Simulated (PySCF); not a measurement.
CH₄AlClO (SMILES [CH3][Al]([OH])[Cl]), singlet, at a GFN2-xTB geometry (such geometries of metal compounds can be far from the true shape); CASSCF(2,4)/6-31G run with PySCF.

A correct input:

PySCF was given this input:
```python
from pyscf import gto, scf, mcscf
import numpy

mol = gto.Mole()
mol.atom = '''
    Al   -0.35099601    0.00279263    0.06417165
    Cl    1.60447754    0.16047665   -0.49298651
    C    -0.94676227   -1.18412398    1.54635733
    H    -1.66719795   -1.92115986    1.19048624
    H    -1.44904223   -0.61174630    2.32673694
    H    -0.11628788   -1.72024355    2.00473285
    O    -1.46147285    0.89811040   -0.75438394
    H    -2.10828559    1.40860301   -1.21848930
'''
mol.basis = '6-31g'
mol.verbose = 4
mol.build()

mf = scf.RHF(mol)
mf.kernel()
mc = mcscf.CASSCF(mf, 4, 2)
mc.fix_spin_(ss=0.0)
mc.kernel()
occ = numpy.linalg.eigvalsh(mc.fcisolver.make_rdm1(mc.ci, mc.ncas, mc.nelecas))[::-1]
ss = mc.fcisolver.spin_square(mc.ci, mc.ncas, mc.nelecas)[0]
print('natural occupations', occ.round(4), ' <S^2>', round(ss, 4))
```

It converges to -816.51443 Eh.

Edit:
```diff
 mf.kernel()
-mc = mcscf.CASSCF(mf, 4, 2)
+mc = mcscf.CASSCF(mf, 2, 4)
 mc.fix_spin_(ss=0.0)
```

Q: Predict the outcome of the edited job.

A: The numbers of orbitals and electrons are swapped; PySCF takes orbitals first. The run ends without an error, but with the wrong result: -816.49930 Eh against -816.51443 Eh for the correct input (9.50 kcal/mol).

Edit:
```diff
 mf.kernel()
-mc = mcscf.CASSCF(mf, 4, 2)
+mc = mcscf.CASSCF(mf, 53, 2)
 mc.fix_spin_(ss=0.0)
```

Q: What does the program do after this edit?

A: The active space reaches past the basis. The run stops with an error: `AssertionError`.
